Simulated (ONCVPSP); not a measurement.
# Building the ONCV potential for H (Z = 1) (LDA (Perdew-Wang 92), scalar-relativistic).

Input for ONCVPSP 4.0.1:

```
# ATOM AND REFERENCE CONFIGURATION
# atsym  z   nc   nv     iexc    psfile
  H 1.00    0    1  -001012      upf
#
#   n    l    f
    1    0    0.50
#
# PSEUDOPOTENTIAL AND OPTIMIZATION
# lmax
    1
#
#   l,   rc,      ep,       ncon, nbas, qcut
    0    1.30    0.00    4    7    6.10
    1    1.15    0.22    4    9    6.70
#
# LOCAL POTENTIAL
# lloc, lpopt,  rc(5),   dvloc0
    4    1    0.95    4.00
#
# VANDERBILT-KLEINMAN-BYLANDER PROJECTORs
# l, nproj, debl
    0    2    1.80
    1    2    2.50
#
# MODEL CORE CHARGE
# icmod, fcfact, rcfact
    0    0.00    0.00
#
# LOG DERIVATIVE ANALYSIS
# epsh1, epsh2, depsh
   -2.00    5.00    0.02
#
# OUTPUT GRID
# rlmax, drl
    6.00    0.01
#
# TEST CONFIGURATIONS
# ncnf
    1
# nvcnf
#   n    l    f
    1
    1    0    1.00
#
```

Command:

```bash
oncvpsp.x < H.dat > H.out
```

Resulting log (shortened: citation, most of the input echo, consistency checks and plot data are left out):

```
ONCVPSP  (Optimized Norm-Conservinng Vanderbilt PSeudopotential)
scalar-relativistic version 4.0.1

#   n    l    f        energy (Ha)
    1    0    0.50    -4.5310618E-01

Reference configufation results
  iterations    12
  all-electron total energy (Ha)   -2.75090234D-01

Begin loop to  construct optimized pseudo wave functions
and semi-local pseudopoentials for all angular momenta

   Wellstate for l =  0  n =  3
     eigenvalue =   1.3469
     asymptotic potential =   1.8469
     half-point radius =  3.8513

Calculating optimized projector #   1

 for l=   0

    Fraction of norm inside rc  0.504372
    Optimizing pswf for qcut=   6.10 a_B^-1,  ecut=  18.60 Ha
    Residual kinetic energy error=  1.05D-04 Ha

    Energy error per electron        Cutoff
         Ha          eV             Ha
         0.01000     0.27211        7.59
         0.00100     0.02721       13.25
         0.00010     0.00272       18.98
         0.00001     0.00027       61.97

Calculating optimized projector #   2

 for l=   0

    Fraction of norm inside rc  0.094667
    Optimizing pswf for qcut=   6.10 a_B^-1,  ecut=  18.60 Ha
    Residual kinetic energy error=  2.06D-04 Ha

    Energy error per electron        Cutoff
         Ha          eV             Ha
         0.01000     0.27211        8.23
         0.00100     0.02721       14.58
         0.00010     0.00272       20.46
         0.00001     0.00027       44.71

   Wellstate for l =  1  n =  2
     eigenvalue =   0.2200
     asymptotic potential =   0.7200
     half-point radius =  3.3110

   Wellstate for l =  1  n =  4
     eigenvalue =   2.7200
     asymptotic potential =   3.2200
     half-point radius =  3.3629

Calculating optimized projector #   1

 for l=   1

    Fraction of norm inside rc  0.054457
    Optimizing pswf for qcut=   6.70 a_B^-1,  ecut=  22.43 Ha
    Residual kinetic energy error=  2.58D-06 Ha

    Energy error per electron        Cutoff
         Ha          eV             Ha
         0.01000     0.27211        2.30
         0.00100     0.02721        5.38
         0.00010     0.00272       11.30
         0.00001     0.00027       18.26

Calculating optimized projector #   2

 for l=   1

    Fraction of norm inside rc  0.100427
    Optimizing pswf for qcut=   6.70 a_B^-1,  ecut=  22.43 Ha
    Residual kinetic energy error=  2.92D-05 Ha

    Energy error per electron        Cutoff
         Ha          eV             Ha
         0.01000     0.27211        6.39
         0.00100     0.02721       11.54
         0.00010     0.00272       18.89
         0.00001     0.00027       25.89

Construct Vanderbilt / Kleinmman-Bylander projectors

B matrix Hermiticity error, ll=   0
   1   2   -3.1304E-05

  Orthonormal projector coefficients -3.7741E+00 -7.0836E-01

B matrix Hermiticity error, ll=   1
   1   2   -2.2269E-05

  Orthonormal projector coefficients -2.4090E+00 -4.3421E-01

Pseudoatom total energy   -0.274938

Diagnostic tests using Vanderbilt-Kleinman-Bylander pseudopotentials
  1 or more projectors used as specified by nproj input data

   l    rcore       rmatch      e in        delta e   norm test  slope test

   0   1.3047798   1.3443958  -0.4531062  -0.0000019   1.0000123   1.0000224
   0   1.3047798   1.3443958   1.3468938   0.0000013   1.0000581   1.0000581

   1   1.1507464   1.1856856   0.2200000   0.0000024   1.0000382   1.0000382
   1   1.1507464   1.1856856   2.7200000   0.0000208   1.0000911   1.0000911

 Testing for bound ghosts
   n   l    E NL Schr. Eq   E Basis Diag.   E Cutoff

   1   0       -0.453108       -0.436010    109.86

   2   1       -0.058214        0.351179    296.03

 Testing for highly-localized positive-energy ghosts
       l    <radius>/rc     E Basis Diag.   E Cutoff

Test configuration 0

   n   l     f        eae           eps        diff
   1   0  0.5000   -0.45310618   -0.45310813   -1.95D-06

    Total energies and differences
      AE_ref= -2.75090234D-01  AE_tst= -2.75090234D-01  dif=  0.00D+00
      PS_ref= -2.74937519D-01  PS_tst= -2.74937519D-01  dif= -1.11D-16
      PSP excitation error=  1.11D-16

Test configuration 1

   n   l     f        eae           eps        diff
   1   0  1.0000   -0.23345876   -0.23371796   -2.59D-04

    Total energies and differences
      AE_ref= -2.75090234D-01  AE_tst= -4.45672080D-01  dif= -1.71D-01
      PS_ref= -2.74937519D-01  PS_tst= -4.45609971D-01  dif= -1.71D-01
      PSP excitation error=  9.06D-05
```

The run took about 1.2 s on one core of a shared server CPU.
